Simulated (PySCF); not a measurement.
Record of a relaxation.

C4H5O2P.
SMILES with atom numbers: `[O:1]=[P@@H:2]1[CH:3]=[CH:4][CH:5]=[C:6]1[OH:7]` (hydrogens: H8 on P2; H9 on C3; H10 on C4; H11 on C5; H12 on O7)

Method: PBE0/cc-pVDZ geometry optimisation, gas phase in PySCF 2.14.0; density fitting, grid level 1; the optimiser is geomeTRIC in internal coordinates, started from a GFN2-xTB structure. The frame can shift and turn from step to step; on so coarse a grid that alone can change the energy by a few meV, and forces under 0.02 eV/Å are noise.

Step 0: E = -17598.4003 eV, largest atomic force 3.090 eV/Å
```
atom  x, y, z in Å  |  force x, y, z in eV/Å
O1      1.089    1.310    1.880    1.488   0.553   2.651
P2      0.432    1.032    0.601   -1.563  -0.878  -1.579
C3     -1.328    0.679    0.457    0.168   0.195  -0.049
C4     -1.476   -0.444   -0.265    0.003   0.229   0.203
C5     -0.265   -1.121   -0.682    0.469  -0.239  -0.076
C6      0.866   -0.520   -0.270    0.311   0.055  -0.178
O7      2.126   -0.921   -0.500   -0.015  -0.128  -0.084
H8      0.676    2.000   -0.378    0.053   0.505  -0.741
H9     -2.123    1.291    0.842   -0.388   0.296   0.215
H10    -2.437   -0.866   -0.517   -0.486  -0.137  -0.138
H11    -0.294   -2.042   -1.237    0.046  -0.477  -0.298
H12     2.734   -0.399    0.043   -0.086   0.025   0.074
```

Step 1: E = -17598.5283 eV, largest atomic force 0.234 eV/Å
```
atom  x, y, z in Å  |  force x, y, z in eV/Å
O1      1.174    1.161    2.010    0.029  -0.040  -0.066
P2      0.469    0.875    0.703   -0.018   0.191  -0.134
C3     -1.294    0.554    0.512   -0.016   0.051   0.106
C4     -1.427   -0.552   -0.251   -0.048  -0.120  -0.041
C5     -0.203   -1.263   -0.648   -0.064  -0.020  -0.053
C6      0.918   -0.676   -0.186    0.005  -0.041   0.083
O7      2.179   -1.100   -0.336    0.020   0.009  -0.005
H8      0.703    1.845   -0.343   -0.007  -0.094   0.132
H9     -2.104    1.174    0.894    0.033  -0.013  -0.033
H10    -2.403   -0.940   -0.559    0.043   0.045  -0.017
H11    -0.224   -2.187   -1.229    0.003   0.017   0.019
H12     2.733   -0.619    0.298    0.020   0.016   0.009
```

Step 2: E = -17598.5310 eV, largest atomic force 0.036 eV/Å
```
atom  x, y, z in Å  |  force x, y, z in eV/Å
O1      1.190    1.162    1.997    0.029  -0.009  -0.019
P2      0.470    0.877    0.699   -0.027   0.009  -0.011
C3     -1.294    0.552    0.518   -0.006   0.002   0.029
C4     -1.429   -0.552   -0.249    0.023  -0.011   0.002
C5     -0.207   -1.266   -0.645   -0.002   0.015  -0.018
C6      0.914   -0.681   -0.179    0.014  -0.025  -0.007
O7      2.177   -1.102   -0.329   -0.009   0.003   0.006
H8      0.704    1.838   -0.345   -0.009  -0.008   0.018
H9     -2.102    1.175    0.897   -0.005   0.012  -0.023
H10    -2.405   -0.929   -0.570   -0.001   0.010   0.001
H11    -0.228   -2.188   -1.227   -0.003  -0.006   0.014
H12     2.732   -0.613    0.299   -0.005   0.009   0.008
```

Step 3: E = -17598.5315 eV, largest atomic force 0.069 eV/Å
```
atom  x, y, z in Å  |  force x, y, z in eV/Å
O1      1.206    1.158    1.986    0.023  -0.004   0.005
P2      0.471    0.876    0.695   -0.012  -0.017   0.033
C3     -1.294    0.555    0.523    0.059  -0.036   0.002
C4     -1.428   -0.549   -0.246   -0.042  -0.009  -0.015
C5     -0.210   -1.270   -0.644    0.010   0.044   0.026
C6      0.912   -0.686   -0.178    0.016  -0.008  -0.036
O7      2.175   -1.105   -0.325   -0.017   0.007   0.023
H8      0.702    1.834   -0.347   -0.003   0.026  -0.031
H9     -2.101    1.183    0.894   -0.008   0.007  -0.019
H10    -2.404   -0.919   -0.571   -0.019  -0.005  -0.002
H11    -0.235   -2.194   -1.223   -0.010  -0.007   0.008
H12     2.726   -0.611    0.302    0.002   0.002   0.005
```

Step 4: E = -17598.5316 eV, largest atomic force 0.083 eV/Å
```
atom  x, y, z in Å  |  force x, y, z in eV/Å
O1      1.231    1.153    1.970   -0.003   0.008   0.033
P2      0.477    0.874    0.690    0.020  -0.066   0.022
C3     -1.289    0.556    0.525   -0.021  -0.018   0.000
C4     -1.433   -0.546   -0.244    0.053   0.058   0.027
C5     -0.216   -1.270   -0.640    0.021  -0.049  -0.005
C6      0.910   -0.690   -0.179   -0.044   0.044  -0.039
O7      2.173   -1.111   -0.318   -0.010  -0.008   0.024
H8      0.700    1.831   -0.353   -0.004   0.048  -0.056
H9     -2.094    1.193    0.887   -0.009   0.014  -0.002
H10    -2.411   -0.908   -0.572   -0.004  -0.010   0.002
H11    -0.246   -2.199   -1.210   -0.004  -0.015  -0.006
H12     2.719   -0.610    0.309    0.005  -0.007   0.000
```

Step 5: E = -17598.5321 eV, largest atomic force 0.035 eV/Å
```
atom  x, y, z in Å  |  force x, y, z in eV/Å
O1      1.237    1.153    1.966   -0.003   0.002   0.012
P2      0.479    0.875    0.687   -0.002  -0.032  -0.006
C3     -1.287    0.558    0.525   -0.021  -0.006   0.004
C4     -1.431   -0.544   -0.244    0.002   0.022   0.009
C5     -0.218   -1.273   -0.640    0.012   0.003   0.020
C6      0.908   -0.690   -0.181    0.009   0.008  -0.033
O7      2.170   -1.114   -0.313    0.009  -0.012   0.016
H8      0.699    1.834   -0.358   -0.001   0.014  -0.019
H9     -2.091    1.197    0.884   -0.004   0.008  -0.004
H10    -2.411   -0.905   -0.570   -0.002  -0.003   0.002
H11    -0.250   -2.205   -1.206    0.000  -0.001   0.003
H12     2.716   -0.613    0.314   -0.001  -0.005  -0.003
```

Step 6: E = -17598.5321 eV, largest atomic force 0.032 eV/Å
```
atom  x, y, z in Å  |  force x, y, z in eV/Å
O1      1.240    1.153    1.960   -0.004   0.001  -0.005
P2      0.481    0.876    0.682    0.013   0.027  -0.013
C3     -1.287    0.562    0.523    0.015  -0.005  -0.001
C4     -1.430   -0.541   -0.243   -0.026  -0.012  -0.005
C5     -0.219   -1.275   -0.637   -0.001  -0.005  -0.001
C6      0.909   -0.692   -0.183    0.006   0.016   0.015
O7      2.170   -1.122   -0.305   -0.004  -0.009  -0.001
H8      0.698    1.836   -0.366    0.001  -0.015   0.015
H9     -2.090    1.206    0.877    0.007   0.001  -0.005
H10    -2.411   -0.902   -0.568    0.003  -0.001  -0.002
H11    -0.254   -2.211   -1.196   -0.001   0.001   0.004
H12     2.716   -0.618    0.320   -0.009   0.003  -0.002
```

Step 7: E = -17598.5321 eV, largest atomic force 0.021 eV/Å
```
atom  x, y, z in Å  |  force x, y, z in eV/Å
O1      1.243    1.155    1.956   -0.004   0.001  -0.006
P2      0.483    0.877    0.679    0.001   0.018  -0.011
C3     -1.285    0.565    0.521    0.002  -0.001  -0.003
C4     -1.431   -0.540   -0.243   -0.010  -0.008  -0.002
C5     -0.220   -1.277   -0.633   -0.007   0.000   0.000
C6      0.908   -0.693   -0.181    0.001   0.003   0.013
O7      2.168   -1.127   -0.300    0.003  -0.004  -0.002
H8      0.700    1.835   -0.371    0.003  -0.011   0.011
H9     -2.088    1.212    0.870    0.005   0.002  -0.003
H10    -2.412   -0.900   -0.568    0.002   0.001  -0.001
H11    -0.257   -2.215   -1.188    0.001   0.001   0.004
H12     2.713   -0.619    0.323    0.002   0.000   0.000
```

Q: Summarise the path.

A: The energy falls by 12.71 kJ/mol from step 0 to step 7; nine tenths of that is first reached at step 1. It falls at every step. The largest force goes from 3.090 to 0.021 eV/Å. Among the bonds O1=P2 changes most, from 1.465 to 1.512 Å; the atoms move by 0.071 Å rms after alignment.

The cost below is that of the whole optimisation. Time: 44 s wall; peak memory 0.59 GiB. Hardware: an Arm Neoverse V1 with one thread, shared host with 32 logical CPUs at a one-minute load of 18.
